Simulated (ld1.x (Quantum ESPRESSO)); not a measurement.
Scattering properties, TM potential for niobium (Nb)

Nb, norm-conserving Troullier–Martins (Kleinman–Bylander form), made with ld1.x (Quantum ESPRESSO) 7.5 (LDA (PZ), fully relativistic). Core [Ar] 3d10, reference 4s2 4p6 4d4 5s0.75 5p0.25. Waves: 4s (bound): rc 1.95 bohr; 4p (bound): rc 1.45 bohr; 4d (bound): rc 1.45 bohr. Local part: the d channel. Core correction: Bessel-smoothed model core inside 1.30 bohr.

Open shells are filled in proportion to 2j + 1 (rel_dist='average').

Occupied shells without a wave of their own: 5p, 5s. They enter only through the test configuration that unscreens the potential, and ld1.x also counts them in the model core charge.

The phase is arctan(r·u′/u) with u = r·R(r), unwrapped; energies in Ry, scanned from -6 to 5 Ry. A pole is an energy at which the radial function vanishes at the test radius. The pseudo phase is shifted by a multiple of π to meet the all-electron one at the reference energy, and phase errors are pseudo minus all-electron; the curves can meet again beyond the range given. Levels narrower than the energy grid can be missing from the lists of poles.

```csv
channel,radius (bohr),reference energy (Ry),"poles, all-electron","poles, pseudo",unbroken range about the reference energy with phases within 0.05 rad,phase error 1 Ry above the reference energy (rad)
s,2.15,-4.32,-4.04,"-4.04, 3.52",below -0.6,-0.002
p1/2,2.15,-2.67,-2.19,-2.19,the whole range,+0.000
p3/2,2.15,-2.52,-1.98,-1.98,the whole range,+0.000
d3/2,2.15,-0.26,1.14,1.16,below 4.9,+0.005
d5/2,2.15,-0.25,1.18,1.16,below 4.5,-0.004
```

A Bessel basis up to 400 Ry misses an occupied level by 0.04 Ry, so cutoffs and ghosts were not judged. The potential misses its own reference levels by up to 0.4 eV. ld1.x takes every shell without a wave as core, so the model core holds the 5p, 5s electrons as well and exchange and correlation see them twice. This cancels in the reference configuration, but the file is broken for other ones, and its errors say nothing about a proper core correction.

Phases in the d5/2 channel:

| E (Ry) | all-electron | pseudo |
| --- | --- | --- |
| -6.00 | 1.373 | 1.373 |
| -5.74 | 1.368 | 1.368 |
| -5.48 | 1.363 | 1.363 |
| -5.22 | 1.357 | 1.357 |
| -4.96 | 1.351 | 1.350 |
| -4.70 | 1.343 | 1.343 |
| -4.44 | 1.336 | 1.336 |
| -4.18 | 1.327 | 1.327 |
| -3.92 | 1.317 | 1.317 |
| -3.66 | 1.306 | 1.306 |
| -3.40 | 1.294 | 1.293 |
| -3.14 | 1.279 | 1.278 |
| -2.88 | 1.261 | 1.261 |
| -2.62 | 1.240 | 1.240 |
| -2.36 | 1.214 | 1.214 |
| -2.10 | 1.182 | 1.181 |
| -1.84 | 1.138 | 1.137 |
| -1.58 | 1.078 | 1.077 |
| -1.32 | 0.989 | 0.987 |
| -1.06 | 0.844 | 0.840 |
| -0.80 | 0.581 | 0.573 |
| -0.54 | 0.085 | 0.068 |
| -0.28 | -0.573 | -0.591 |
| -0.02 | -1.022 | -1.033 |
| 0.24 | -1.259 | -1.266 |
| 0.50 | -1.393 | -1.398 |
| 0.76 | -1.480 | -1.484 |
| 1.02 | -1.541 | -1.545 |
| 1.28 | -1.589 | -1.592 |
| 1.54 | -1.627 | -1.631 |
| 1.80 | -1.661 | -1.665 |
| 2.06 | -1.693 | -1.697 |
| 2.32 | -1.723 | -1.728 |
| 2.58 | -1.754 | -1.759 |
| 2.84 | -1.786 | -1.792 |
| 3.10 | -1.822 | -1.830 |
| 3.36 | -1.863 | -1.873 |
| 3.62 | -1.911 | -1.925 |
| 3.88 | -1.973 | -1.992 |
| 4.14 | -2.053 | -2.080 |
| 4.40 | -2.163 | -2.205 |
| 4.66 | -2.323 | -2.391 |
| 4.92 | -2.566 | -2.673 |

Run time: the calculation behind this needed 2.1 s of wall time on one thread (processor not recorded).
